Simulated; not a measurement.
Precursor series Zn CH3-OCH3. All species are isolated molecules in the gas phase. One relaxed conformer stands for each flexible species; it need not be the lowest.

Quantity: redistribution energy (mixed species minus the weighted end members), in kcal/mol.

Case: 1 of 2 CH3 replaced by OCH3: [Zn(CH3)(OCH3)]. The other species in the difference include [Zn(CH3)2] (neutral, multiplicity 1). Geometry of [Zn(CH3)(OCH3)] (neutral, multiplicity 1, Å):

```xyz
10

Zn     0.5997     0.1228     0.2870
C      1.2895    -0.5594    -1.3771
H      0.8034    -1.5197    -1.6429
H      2.3819    -0.7361    -1.3048
H      1.1092     0.1578    -2.2033
O      0.0966     0.8791     1.8303
C     -0.9975     0.4989     2.6136
H     -0.9388    -0.5513     3.0012
H     -1.9861     0.5897     2.0930
H     -1.0613     1.1565     3.5132
```

Question: What is the computed redistribution energy (mixed species minus the weighted end members) (frozen-core CCSD(T)/def2-TZVPP // PBE-D3(BJ)/def2-SVP)?

Answer: -3.03 kcal/mol.
